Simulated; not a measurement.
Frontier orbitals of `C=CC[Si](Cl)(Cl)CC=C`.

Total charge 0; spin multiplicity 1. The structure was optimised at the PBE0-D4/def2-TZVP level. It is one conformer, not always the lowest. Basis def2-TZVPP.

| functional | HOMO (eV) | LUMO (eV) | gap (eV) |
| --- | --- | --- | --- |
| PBE | -6.17 | -1.25 | 4.92 |
| B97M-V | -6.39 | -0.96 | 5.43 |
| PBE0 | -7.27 | -0.27 | 7.00 |
| BHLYP | -8.23 | 0.82 | 9.05 |
| LC-ωPBE | -9.93 | 2.01 | 11.94 |
| ωB97M-V | -9.45 | 1.77 | 11.22 |
| HF | -9.67 | 3.47 | 13.14 |

**Question.** What is the vertical ionisation energy at frozen-core CCSD(T)/CBS(def2)? (Estimate.)

**Answer.** The calculation gave: 9.60 eV (T1 of the cation 0.037).

From PBE to PBE0 the HOMO moves by −1.10 eV and the LUMO by +0.98 eV, and with ωB97M-V by −3.27 and +3.02 eV, so the gap grows from 4.92 to 11.21 eV with exact exchange. A positive LUMO is unbound and depends on the basis. −ε(HOMO) differs from that ionisation energy by −3.42 eV with PBE and −0.15 eV with ωB97M-V.

LC-ωPBE has ω = 0.4 bohr⁻¹.

Wall times of runs on this molecule (19 atoms): PBE0-D4/def2-TZVPP single point, 12 s; CCSD(T)/def2-TZVPP single point, 46 s. They ran on one NVIDIA H100 GPU, with 5 threads of AMD EPYC 7R13. The hosts and some GPUs were shared, so the times are rough. The program was a development build.
